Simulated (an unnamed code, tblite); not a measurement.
Removing an electron: SiMe2(OiPr)2 (C8H20O2Si). The state is a singlet with charge 0. Geometry: r2SCAN-D4/def2-SVP. The unnamed code, gas phase; energy differences of separate SCF runs; the oxidised species was run as a doublet alone.

```xyz
31

Si   -0.070    0.723    0.770
C     0.099    0.449    2.609
H     0.548    1.339    3.080
H     0.758   -0.407    2.824
H    -0.873    0.269    3.098
C    -1.219    2.146    0.392
H    -0.796    3.096    0.758
H    -2.208    2.012    0.862
H    -1.374    2.245   -0.695
O    -0.588   -0.664   -0.011
C    -1.341   -1.749    0.514
C    -1.149   -2.934   -0.416
C    -2.806   -1.358    0.660
H    -0.944   -2.018    1.516
H    -1.531   -2.688   -1.420
H    -1.684   -3.822   -0.044
H    -0.080   -3.179   -0.507
H    -2.925   -0.518    1.364
H    -3.211   -1.046   -0.316
H    -3.408   -2.201    1.037
O     1.446    1.055    0.171
C     2.023    0.581   -1.043
C     3.472    1.035   -1.060
C     1.239    1.080   -2.251
H     1.988   -0.527   -1.041
H     3.522    2.136   -1.063
H     3.994    0.656   -1.952
H     3.996    0.671   -0.163
H     0.210    0.689   -2.231
H     1.203    2.182   -2.252
H     1.710    0.747   -3.189
```

The xTB rows come from tblite. Single mean-field runs in def2-TZVP are fitted with def2-universal-jkfit.

```tsv
level	−HOMO (eV)	vertical IE (eV)	−LUMO (eV)	HOMO–LUMO gap (eV)
GFN1-xTB	11.15	13.69	3.70	7.45
GFN2-xTB	10.27	12.77	3.37	6.90
PBE-D4/def2-TZVP	5.98	8.46	-0.03	6.01
r2SCANh-D4/def2-TZVP	6.81	8.85	-0.92	7.73
PBE0-D4/def2-TZVP	7.41	9.04	-0.82	8.23
```

Relaxing the oxidised species (r2SCAN-D4/def2-SVP) changes its energy by -0.15 eV at PBE-D4/def2-TZVP, so the adiabatic ionisation energy to this nearest minimum is 8.31 eV. At PBE0-D4/def2-TZVP it is 8.85 eV.   Raw xTB energy differences between charge states are shifted by several eV; the methods need an empirical correction for them.

Timing (inputs of 31 atoms), wall time on AMD EPYC 7R13: PBE-D4/def2-TZVP single point in the unnamed code (3 runs), 6 to 9.5 s each on one NVIDIA H100 GPU, with 2 threads. The times give a sense of scale. The hosts and some GPUs were shared with other jobs. The unnamed code was a development build.
